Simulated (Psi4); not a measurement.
Here is a job for Psi4.
```
memory 2 GB

molecule mol {
0 1
  F    -1.255211   -0.590163   -1.107334
  C    -0.817884    0.019610   -0.022939
  F    -1.315279   -0.587090    1.037016
  F    -1.240675    1.268630   -0.036572
  Br    1.120223   -0.026859    0.031418
}

set basis def2-svp
set reference rks

energy('tpss')
print_variables()
```

What does this run give for the total energy, nuclear repulsion energy, number of basis functions, dipole moment?


| Item | Result |
|---|---|
| total energy | -2911.1514 Eh |
| nuclear repulsion energy | 367.8863 Eh |
| number of basis functions | 88 |
| dipole moment | 0.12 D |
